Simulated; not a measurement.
Results of a calculation; reference values are marked as such.
Task: Code: a radial shooting solver on a logarithmic mesh with Libxc functionals. Model: Dirac Kohn-Sham, PBE, spin-unpolarised, spherical densities, point nucleus; open shells fill j = l - 1/2 first. Each species is in its NIST ground configuration. Rank I, Cl, At, F, Br by radius at which the density is 0.001 e/bohr^3 (bohr), largest first.

Result: At 4.65, I 4.52, Br 4.16, Cl 3.91, F 3.13.

Cost: 10 timed runs behind this needed 0.07 to 0.24 s of wall time each (median 0.14 s), on one thread (processor not recorded).
